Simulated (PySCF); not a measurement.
A survey of ²⁹Si NMR shifts

A single conformation, fast rotation and ring inversion assumed for equivalent nuclei, no solvent, non-relativistic Hamiltonian. Shieldings: GIAO PBE0/pcSseg-1; GFN2-xTB geometry; PySCF.

Shieldings were converted by a linear fit to measured shifts: ²⁹Si: δ = 279.94 − 0.822σ (rms 8.9 ppm, 72 shifts, 25.8 ppm with the 6 outliers that the fit left out vs TMS, solution or neat liquid). Occasional misses reach two or three times the rms, and more in compound classes unlike the fitted ones.

Problem. Give the ²⁹Si shifts of `CC(C)(C)O[SiH3]`, `C=CS[Si@@H](S)N[SiH3]`, `C#C[SiH2]N[C@@H]1CCS[SiH2]1`, `C#C[Si@@H]1CCN[Si@@H]1SC`, `C=C[Si@@H]([SiH2]N)N(C)C`, `C[C@H]([SiH2]F)[SiH2]C[SiH3]`, `CC(F)(F)[SiH2][SiH2]N`.

Solution. 
| compound | environment | δ (ppm) |
| --- | --- | --- |
| CC(C)(C)O[SiH3] | silicon bonded to O, 3 H | -50.9 |
| [CH2:1]=[CH:2][S:3][Si@@H:4]([SH:5])[NH:6][SiH3:7] | Si4: silicon bonded to N, 2 S, H | -5.2 |
| [CH2:1]=[CH:2][S:3][Si@@H:4]([SH:5])[NH:6][SiH3:7] | Si7: silicon bonded to N, 3 H | -54.4 |
| [CH:1]#[C:2][SiH2:3][NH:4][C@@H:5]1[CH2:6][CH2:7][S:8][SiH2:9]1 | Si9: silicon bonded to C, S, 2 H, in a 5-membered ring | -23.9 |
| [CH:1]#[C:2][SiH2:3][NH:4][C@@H:5]1[CH2:6][CH2:7][S:8][SiH2:9]1 | Si3: silicon bonded to C, N, 2 H | -58.0 |
| [CH:1]#[C:2][Si@@H:3]1[CH2:4][CH2:5][NH:6][Si@@H:7]1[S:8][CH3:9] | Si7: silicon bonded to N, S, Si, H, in a 5-membered ring | -14.8 |
| [CH:1]#[C:2][Si@@H:3]1[CH2:4][CH2:5][NH:6][Si@@H:7]1[S:8][CH3:9] | Si3: silicon bonded to 2 C, Si, H, in a 5-membered ring | -61.0 |
| [CH2:1]=[CH:2][Si@@H:3]([SiH2:4][NH2:5])[N:6]([CH3:7])[CH3:8] | Si3: silicon bonded to C, N, Si, H | -26.5 |
| [CH2:1]=[CH:2][Si@@H:3]([SiH2:4][NH2:5])[N:6]([CH3:7])[CH3:8] | Si4: silicon bonded to N, Si, 2 H | -61.8 |
| [CH3:1][C@H:2]([SiH2:3][F:4])[SiH2:5][CH2:6][SiH3:7] | Si3: silicon bonded to C, F, 2 H | 0.1 |
| [CH3:1][C@H:2]([SiH2:3][F:4])[SiH2:5][CH2:6][SiH3:7] | Si5: silicon bonded to 2 C, 2 H | -36.3 |
| [CH3:1][C@H:2]([SiH2:3][F:4])[SiH2:5][CH2:6][SiH3:7] | Si7: silicon bonded to C, 3 H | -68.3 |
| [CH3:1][C:2]([F:3])([F:4])[SiH2:5][SiH2:6][NH2:7] | Si6: silicon bonded to N, Si, 2 H | -48.6 |
| [CH3:1][C:2]([F:3])([F:4])[SiH2:5][SiH2:6][NH2:7] | Si5: silicon bonded to C, Si, 2 H | -64.9 |

Problem. Order these by ²⁹Si shift, lowest first.
A. CC(C)(C)O[SiH3]
B. CC#CC1=C(F)C=C[SiH2]1
C. F[C@@H](C[SiH3])[C@@H]1O[C@@H]1F
D. CCCC[SiH2]O

Solution. C (-68.8 ppm, silicon bonded to C, 3 H), A (-50.9 ppm, silicon bonded to O, 3 H), B (-41.3 ppm, silicon bonded to 2 C, 2 H, in a 5-membered ring), D (-20.1 ppm, silicon bonded to C, O, 2 H).

Time and hardware: 11 timed runs behind this (PBE0/pcSseg-1 NMR shielding; inputs of 16 to 22 atoms) took 30 s to 2.6 min of wall time each (median 61 s), on one thread of various Arm Neoverse and Intel Xeon processors. The hosts were shared with other jobs, which can slow a run.
